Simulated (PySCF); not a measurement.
CH₄BeSe, singlet, at a GFN2-xTB geometry (such geometries of metal compounds can be far from the true shape); PBE/def2-SVP, ddCOSMO(chloroform) (PySCF).

Here is a job for PySCF.
```python
from pyscf import gto, scf, dft, solvent

mol = gto.M(
    atom='''
Be    0.771632   -0.801705   -0.184456
C     2.022081   -1.881077   -0.653946
H     1.706228   -2.922347   -0.705895
H     2.884303   -1.891150    0.011349
H     2.440092   -1.675332   -1.639539
Se   -0.612122    0.611098    0.168977
H    -1.437503    0.204782    1.250362
''',
    basis='def2-svp',
    charge=0,
    spin=0,
    verbose=4,
)

mf = dft.RKS(mol)
mf.xc = 'pbe'
mf = mf.ddCOSMO()
mf.with_solvent.eps = 4.7113
mf.kernel()
mf.analyze()
```

The log (banner, timings and long lists left out):

```
PySCF version 2.14.0

[INPUT] verbose = 4
[INPUT] num. atoms = 7
[INPUT] num. electrons = 48
[INPUT] charge = 0
[INPUT] spin (= nelec alpha-beta = 2S) = 0
[INPUT] symmetry False subgroup None
[INPUT] Mole.unit = angstrom
[INPUT] Symbol           X                Y                Z      unit          X                Y                Z       unit  Magmom
[INPUT]  1 Be     0.771632000000  -0.801705000000  -0.184456000000 AA    1.458173148950  -1.515002882694  -0.348571322033 Bohr   0.0
[INPUT]  2 C      2.022081000000  -1.881077000000  -0.653946000000 AA    3.821179291687  -3.554720349218  -1.235778840255 Bohr   0.0
[INPUT]  3 H      1.706228000000  -2.922347000000  -0.705895000000 AA    3.224303626064  -5.522435470944  -1.333948222700 Bohr   0.0
[INPUT]  4 H      2.884303000000  -1.891150000000   0.011349000000 AA    5.450542730261  -3.573755560471   0.021446501788 Bohr   0.0
[INPUT]  5 H      2.440092000000  -1.675332000000  -1.639539000000 AA    4.611105598742  -3.165918647720  -3.098279680543 Bohr   0.0
[INPUT]  6 Se    -0.612122000000   0.611098000000   0.168977000000 AA   -1.156742934821   1.154807855269   0.319320251351 Bohr   0.0
[INPUT]  7 H     -1.437503000000   0.204782000000   1.250362000000 AA   -2.716486973241   0.386981895241   2.362841736563 Bohr   0.0

nuclear repulsion = 111.6487207301
number of shells = 35
number of NR pGTOs = 145
number of NR cGTOs = 75
basis = def2-svp
ecp = {}

******** <class 'pyscf.solvent._attach_solvent.ddCOSMORKS'> ********
method = ddCOSMORKS
initial guess = minao
damping factor = 0
level_shift factor = 0
DIIS = <class 'pyscf.scf.diis.CDIIS'>
diis_start_cycle = 1
diis_space = 8
diis_damp = 0
SCF conv_tol = 1e-09
SCF conv_tol_grad = None
SCF max_cycles = 50
direct_scf = True
direct_scf_tol = 1e-13
XC library pyscf.dft.libxc version 7.1.2
    S. Lehtola, C. Steigemann, M. J. T. Oliveira, and M. A. L. Marques,  SoftwareX 7, 1–5 (2018)
XC functionals = pbe
    J. P. Perdew, K. Burke, and M. Ernzerhof,  Phys. Rev. Lett. 77, 3865 (1996)
    J. P. Perdew, K. Burke, and M. Ernzerhof,  Phys. Rev. Lett. 78, 1396 (1997)
    J. P. Perdew, K. Burke, and M. Ernzerhof,  Phys. Rev. Lett. 77, 3865 (1996)
    J. P. Perdew, K. Burke, and M. Ernzerhof,  Phys. Rev. Lett. 78, 1396 (1997)
radial grids:
    Treutler-Ahlrichs [JCP 102, 346 (1995); DOI:10.1063/1.469408] (M4) radial grids

becke partition: Becke, JCP 88, 2547 (1988); DOI:10.1063/1.454033
pruning grids: <function nwchem_prune>
grids dens level: 3
symmetrized grids: False
atomic radii adjust function: <function treutler_atomic_radii_adjust>
small_rho_cutoff = 0
******** <class 'pyscf.solvent.ddcosmo.ddCOSMO'> ********
lebedev_order = 17 (110 grids per sphere)
lmax = 6
eta = 0.1
eps = 4.7113
frozen = False
equilibrium_solvation = False
radial grids:
    Treutler-Ahlrichs [JCP 102, 346 (1995); DOI:10.1063/1.469408] (M4) radial grids

becke partition: Becke, JCP 88, 2547 (1988); DOI:10.1063/1.454033
pruning grids: <function nwchem_prune>
grids dens level: 3
symmetrized grids: False
atomic radii adjust function: <function treutler_atomic_radii_adjust>
Set gradient conv threshold to 3.16228e-05
Initial guess from minao.
tot grids = 87496
tot grids = 87496
ddCOSMO E_diel = -0.00224072301222414
Solvent Energy = -0.00224072301222414
init E= -2455.18569729046
  HOMO = -0.259907467442011  LUMO = -0.0737325701213511  gap/eV = 5.06608
ddCOSMO E_diel = -0.0104491796972248
Solvent Energy = -0.0104491796972248
cycle= 1 E= -2455.98462344274  delta_E= -0.799  |g|= 0.505  |ddm|= 2.79
  HOMO = -0.157251863370194  LUMO = -0.0205700638916855  gap/eV = 3.71930
ddCOSMO E_diel = -0.00759110054519107
Solvent Energy = -0.00759110054519107
cycle= 2 E= -2455.89485080309  delta_E= 0.0898  |g|= 0.726  |ddm|= 1.33
  HOMO = -0.199581796386845  LUMO = -0.0354160491272881  gap/eV = 4.46718
ddCOSMO E_diel = -0.0082032408612853
Solvent Energy = -0.0082032408612853
cycle= 3 E= -2456.05369040819  delta_E= -0.159  |g|= 0.0682  |ddm|= 0.843
  HOMO = -0.211073313107741  LUMO = -0.0378297766250641  gap/eV = 4.71420
ddCOSMO E_diel = -0.00901622671473287
Solvent Energy = -0.00901622671473287
cycle= 4 E= -2456.05488580028  delta_E= -0.0012  |g|= 0.0187  |ddm|= 0.109
  HOMO = -0.207742750476127  LUMO = -0.0372125488026067  gap/eV = 4.64036
ddCOSMO E_diel = -0.00862671529297897
Solvent Energy = -0.00862671529297897
cycle= 5 E= -2456.054977386  delta_E= -9.16e-05  |g|= 0.00824  |ddm|= 0.0369
  HOMO = -0.208396667969544  LUMO = -0.0372974196025782  gap/eV = 4.65585
ddCOSMO E_diel = -0.00871414806991149
Solvent Energy = -0.00871414806991149
cycle= 6 E= -2456.05498750938  delta_E= -1.01e-05  |g|= 0.000333  |ddm|= 0.0088
  HOMO = -0.208348610478548  LUMO = -0.0372700166545905  gap/eV = 4.65529
ddCOSMO E_diel = -0.00871559786086063
Solvent Energy = -0.00871559786086063
cycle= 7 E= -2456.0549875376  delta_E= -2.82e-08  |g|= 0.000176  |ddm|= 0.000659
  HOMO = -0.208358338513438  LUMO = -0.0372770916304761  gap/eV = 4.65536
ddCOSMO E_diel = -0.00871579936446754
Solvent Energy = -0.00871579936446754
cycle= 8 E= -2456.05498754967  delta_E= -1.21e-08  |g|= 2.12e-05  |ddm|= 0.000235
  HOMO = -0.208359582820527  LUMO = -0.0372789931464923  gap/eV = 4.65534
ddCOSMO E_diel = -0.00871505336907355
Solvent Energy = -0.00871505336907355
cycle= 9 E= -2456.05498754985  delta_E= -1.78e-10  |g|= 6.09e-06  |ddm|= 3.99e-05
  HOMO = -0.208359689377866  LUMO = -0.0372784645849111  gap/eV = 4.65536
ddCOSMO E_diel = -0.00871547264494677
Solvent Energy = -0.00871547264494677
Extra cycle  E= -2456.05498754983  delta_E= 2.18e-11  |g|= 6.44e-06  |ddm|= 1.94e-05
converged SCF energy = -2456.05498754983
**** SCF Summaries ****
Total Energy =                       -2456.054987549825455
Nuclear Repulsion Energy =             111.648720730100081
One-electron Energy =                -3638.569580090243107
Two-electron Energy =                 1070.874587282962011
Two-electron Coulomb Energy =         1167.358126603924802
DFT Exchange-Correlation Energy =      -96.483539320962848
HOMO-LUMO gap [eV] =                     4.655357248615480
**** MO energy ****
MO #1   energy= -452.010169143708  occ= 2
MO #2   energy= -57.3556390234865  occ= 2
MO #3   energy= -51.5201658628088  occ= 2
MO #4   energy= -51.5182156362017  occ= 2
MO #5   energy= -51.5175557105648  occ= 2
MO #6   energy= -9.84764501246006  occ= 2
MO #7   energy= -7.51389135099451  occ= 2
MO #8   energy= -5.50849950250727  occ= 2
MO #9   energy= -5.50216557171552  occ= 2
MO #10  energy= -5.49898138004511  occ= 2
MO #11  energy= -3.84542310137069  occ= 2
MO #12  energy= -1.94712710870847  occ= 2
MO #13  energy= -1.94559952119178  occ= 2
MO #14  energy= -1.94264058795861  occ= 2
MO #15  energy= -1.93785736176819  occ= 2
MO #16  energy= -1.93781319762621  occ= 2
MO #17  energy= -0.621677103820347 occ= 2
MO #18  energy= -0.58686473808579  occ= 2
MO #19  energy= -0.356043680036514 occ= 2
MO #20  energy= -0.324001928914485 occ= 2
MO #21  energy= -0.323808845046384 occ= 2
MO #22  energy= -0.262883036487848 occ= 2
MO #23  energy= -0.244596296392797 occ= 2
MO #24  energy= -0.208359689377866 occ= 2
MO #25  energy= -0.0372784645849111 occ= 0
MO #26  energy= 0.000336505893502103 occ= 0
MO #27  energy= 0.00277731680936512 occ= 0
MO #28  energy= 0.0520550075812629 occ= 0
MO #29  energy= 0.10080238818375   occ= 0
MO #30  energy= 0.120580827673372  occ= 0
MO #31  energy= 0.121186359408574  occ= 0
MO #32  energy= 0.129404903439974  occ= 0
 ** Mulliken pop on meta-lowdin orthogonal AOs  **
 ** Mulliken pop  **
 ** Mulliken atomic charges  **
charge of    0Be =      1.14916
charge of    1C =     -0.88252
charge of    2H =      0.10767
charge of    3H =      0.10697
charge of    4H =      0.10765
charge of    5Se =     -0.67742
charge of    6H =      0.08849
Dipole moment(X, Y, Z, Debye):  0.11794, -1.09713,  0.63991
```
